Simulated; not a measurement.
Results of a calculation; reference values are marked as such.
Zn18+, configuration [He] 2p6 3s2 4s2 (not the ground configuration).

Level of theory: scalar-relativistic Kohn-Sham, LDA (Slater exchange, Perdew-Wang correlation), spin-unpolarised, spherical densities, point nucleus (a radial shooting solver on a logarithmic mesh with Libxc functionals).

Energy parts (eV):
total: -40962.448
kinetic: 41675.741
electron-nucleus: -88772.069
Hartree: 7263.857
exchange-correlation: -1129.977

Orbitals (lengths in bohr, moments of r in powers of bohr; r(max) is where P^2 peaks):
| orbital | occ. | eigenvalue (eV) | <1/r> | r(max) | <r> |
|---|---|---|---|---|---|
| 1s | 2 | -10422.91 | 30.22 | 0.03293 | 0.05030 |
| 2p | 6 | -1835.395 | 6.672 | 0.1485 | 0.1904 |
| 3s | 2 | -732.5506 | 2.717 | 0.5095 | 0.5410 |
| 4s | 2 | -372.0208 | 1.420 | 1.032 | 1.029 |

The highest occupied level is 4s at -372.02 eV. The density falls to 0.001 e/bohr^3 at r = 1.99 bohr. Summed over all electrons, <r^2> = 3.314 bohr^2, which gives a Langevin (diamagnetic) susceptibility term of -2.62 x 10^-6 cm^3/mol.

The run behind this took 0.04 s of wall time on one thread (processor not recorded).
